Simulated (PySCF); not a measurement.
Intended: C$_{3}$H$_{9}$Al, charge -1, doublet, geometry from GFN2-xTB (such geometries of metal compounds can be far from the true shape) (a state made from the parent by changing its charge; the spin is typed, not shown lowest) (at the intended level of theory its highest filled SCF level lies above zero, so its values depend strongly on the basis, on diffuse functions most of all), PBE0/6-31G* (PySCF).

The PySCF input:
```python
from pyscf import gto, scf, dft

mol = gto.Mole()
mol.atom = '''
    Al   -0.317006    0.259676    0.465068
    C    -1.207540   -1.446169   -0.339409
    H    -0.652377   -1.914652   -1.165761
    H    -2.213530   -1.244463   -0.737474
    H    -1.344314   -2.239730    0.410732
    C    -0.026401    1.505373   -1.182334
    H     0.535416    1.053518   -2.013434
    H     0.521688    2.423213   -0.920949
    H    -0.976195    1.847507   -1.620503
    C     1.606679   -0.364533    0.974913
    H     2.232467    0.464343    1.338934
    H     2.177697   -0.826922    0.155965
    H     1.603800   -1.106631    1.787586
'''
mol.basis = '6-31g*'
mol.charge = -1
mol.spin = 1
mol.verbose = 4
mol.build()

mf = dft.UKS(mol)
mf.xc = '0.25*HF + 0.75*PBE + PBE'
mf.kernel()
```

Output, abridged:

```
PySCF version 2.14.0

[INPUT] verbose = 4
[INPUT] num. atoms = 13
[INPUT] num. electrons = 41
[INPUT] charge = -1
[INPUT] spin (= nelec alpha-beta = 2S) = 1
[INPUT] symmetry False subgroup None
[INPUT] Mole.unit = angstrom
[INPUT] Symbol           X                Y                Z      unit          X                Y                Z       unit  Magmom
[INPUT]  1 Al    -0.317006000000   0.259676000000   0.465068000000 AA   -0.599054519844   0.490716521123   0.878851149299 Bohr   0.0
[INPUT]  2 C     -1.207540000000  -1.446169000000  -0.339409000000 AA   -2.281919884457  -2.732863339836  -0.641390054213 Bohr   0.0
[INPUT]  3 H     -0.652377000000  -1.914652000000  -1.165761000000 AA   -1.232813859965  -3.618167903851  -2.202969016699 Bohr   0.0
[INPUT]  4 H     -2.213530000000  -1.244463000000  -0.737474000000 AA   -4.182965468509  -2.351694242155  -1.393623883987 Bohr   0.0
[INPUT]  5 H     -1.344314000000  -2.239730000000   0.410732000000 AA   -2.540385285419  -4.232476292972   0.776170990595 Bohr   0.0
[INPUT]  6 C     -0.026401000000   1.505373000000  -1.182334000000 AA   -0.049890659415   2.844742685315  -2.234287447762 Bohr   0.0
[INPUT]  7 H      0.535416000000   1.053518000000  -2.013434000000 AA    1.011789602710   1.990860487300  -3.804838829888 Bohr   0.0
[INPUT]  8 H      0.521688000000   2.423213000000  -0.920949000000 AA    0.985847442472   4.579208911486  -1.740341384692 Bohr   0.0
[INPUT]  9 H     -0.976195000000   1.847507000000  -1.620503000000 AA   -1.844741194170   3.491282243217  -3.062306854036 Bohr   0.0
[INPUT] 10 C      1.606679000000  -0.364533000000   0.974913000000 AA    3.036183280090  -0.688867533366   1.842318565278 Bohr   0.0
[INPUT] 11 H      2.232467000000   0.464343000000   1.338934000000 AA    4.218751212129   0.877481097859   2.530218558868 Bohr   0.0
[INPUT] 12 H      2.177697000000  -0.826922000000   0.155965000000 AA    4.115250912287  -1.562656106378   0.294731135018 Bohr   0.0
[INPUT] 13 H      1.603800000000  -1.106631000000   1.787586000000 AA    3.030742758577  -2.091229510954   3.378047964107 Bohr   0.0

nuclear repulsion = 147.031689409656
number of shells = 44
number of NR pGTOs = 168
number of NR cGTOs = 78
basis = 6-31g*
ecp = {}

******** <class 'pyscf.dft.uks.UKS'> ********
method = UKS
initial guess = minao
damping factor = 0
level_shift factor = 0
DIIS = <class 'pyscf.scf.diis.CDIIS'>
diis_start_cycle = 1
diis_space = 8
diis_damp = 0
SCF conv_tol = 1e-09
SCF conv_tol_grad = None
SCF max_cycles = 50
direct_scf = True
direct_scf_tol = 1e-13
number electrons alpha = 21  beta = 20
XC library pyscf.dft.libxc version 7.1.2
    S. Lehtola, C. Steigemann, M. J. T. Oliveira, and M. A. L. Marques,  SoftwareX 7, 1–5 (2018)
XC functionals = 0.25*HF + 0.75*PBE + PBE
    J. P. Perdew, K. Burke, and M. Ernzerhof,  Phys. Rev. Lett. 77, 3865 (1996)
    J. P. Perdew, K. Burke, and M. Ernzerhof,  Phys. Rev. Lett. 78, 1396 (1997)
    J. P. Perdew, K. Burke, and M. Ernzerhof,  Phys. Rev. Lett. 77, 3865 (1996)
    J. P. Perdew, K. Burke, and M. Ernzerhof,  Phys. Rev. Lett. 78, 1396 (1997)
radial grids:
    Treutler-Ahlrichs [JCP 102, 346 (1995); DOI:10.1063/1.469408] (M4) radial grids

becke partition: Becke, JCP 88, 2547 (1988); DOI:10.1063/1.454033
pruning grids: <function nwchem_prune>
grids dens level: 3
symmetrized grids: False
atomic radii adjust function: <function treutler_atomic_radii_adjust>
small_rho_cutoff = 0
Set gradient conv threshold to 3.16228e-05
tot grids = 149808
init E= -398.834060168915

cycle= 1 E= -399.807066730363  delta_E= -0.973  |g|= 1.01  |ddm|= 2.65
cycle= 2 E= -400.012470428033  delta_E= -0.205  |g|= 0.817  |ddm|= 1.82
cycle= 3 E= -400.436120778393  delta_E= -0.424  |g|= 0.0355  |ddm|= 0.782
cycle= 4 E= -400.437940823546  delta_E= -0.00182  |g|= 0.0101  |ddm|= 0.131
cycle= 5 E= -400.438077763597  delta_E= -0.000137  |g|= 0.00263  |ddm|= 0.0302
cycle= 6 E= -400.438086519597  delta_E= -8.76e-06  |g|= 0.000455  |ddm|= 0.00893
cycle= 7 E= -400.438086956283  delta_E= -4.37e-07  |g|= 0.000238  |ddm|= 0.00148
cycle= 8 E= -400.438087131903  delta_E= -1.76e-07  |g|= 0.00013  |ddm|= 0.000839
cycle= 9 E= -400.438087199421  delta_E= -6.75e-08  |g|= 4.77e-05  |ddm|= 0.00069
cycle= 10 E= -400.438087205758  delta_E= -6.34e-09  |g|= 2.27e-05  |ddm|= 0.00017
cycle= 11 E= -400.438087207156  delta_E= -1.4e-09  |g|= 6.81e-06  |ddm|= 9.09e-05
cycle= 12 E= -400.438087207236  delta_E= -8e-11  |g|= 3.62e-06  |ddm|= 2.08e-05
Extra cycle  E= -400.438087207242  delta_E= -6.37e-12  |g|= 2.8e-06  |ddm|= 6.58e-06
converged SCF energy = -400.438087207242  <S^2> = 0.75341671  2S+1 = 2.0034138
```

Q: Find the mistake and give the fix.

A: The text has no comma between exchange and correlation. The run ends without an error, but with the wrong result: -400.43809 Eh against -361.86411 Eh for the correct input (-38.57 Eh). Signs: functional in use 0.25*HF + 0.75*PBE + PBE in place of pbe0. Mend: '0.25*HF + 0.75*PBE, PBE'.
```diff
 mf = dft.UKS(mol)
-mf.xc = '0.25*HF + 0.75*PBE + PBE'
+mf.xc = 'pbe0'
 mf.kernel()
```
